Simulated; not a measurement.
The numbers below are computed, except where a source is named.
Correlation energies from several functionals, in hartree. Species: Bk4+ [Rn] 5f7; Al+ [Ne] 3s2; Sb4+ [Kr] 4d10 5s1; Hs+ [Rn] 5f14 6d5 7s2; Rh33+ [Ne] 3s2. Level of theory: non-relativistic Kohn-Sham, exchange-only PBE, spin-polarised, spherical densities, point nucleus (a radial shooting solver on a logarithmic mesh with Libxc functionals). Every spin shell is full or empty, so the densities are truly spherical. Functionals are evaluated on that one density, not self-consistently.

\begin{tabular}{lrrrrr}
functional & Bk4+ & Al+ & Sb4+ & Hs+ & Rh33+ \\ \hline
PW92 & -10.083 & -0.93011 & -4.6706 & -11.617 & -1.4491 \\
VWN5 & -10.123 & -0.93450 & -4.6914 & -11.662 & -1.4543 \\
Wigner & -4.9883 & -0.61554 & -2.5228 & -5.7264 & -0.66459 \\
PBEsol & -6.6968 & -0.49947 & -2.9277 & -7.8072 & -0.60623 \\
LYP & -5.1593 & -0.48143 & -2.4519 & -5.9380 & -0.60288 \\
P86 & -6.7295 & -0.47969 & -2.9313 & -7.8544 & -0.78964 \\
PW91 & -6.4359 & -0.46490 & -2.8039 & -7.5055 & -0.61148 \\
AM05 & -9.5428 & -0.83683 & -4.3566 & -11.019 & -1.3097 \\
OP (B88) & -5.0852 & -0.46289 & -2.3918 & -5.8492 & -0.59403 \\
TPSS & -6.0021 & -0.42630 & -2.5909 & -7.0138 & -0.50695 \\
revTPSS & -6.0443 & -0.43917 & -2.6179 & -7.0630 & -0.51399 \\
SCAN & -6.0549 & -0.42572 & -2.5733 & -7.0903 & -0.52237 \\
\end{tabular}

Time and hardware: 5 timed runs behind this needed 0.12 to 0.42 s of wall time each (median 0.23 s), on one thread (processor not recorded).
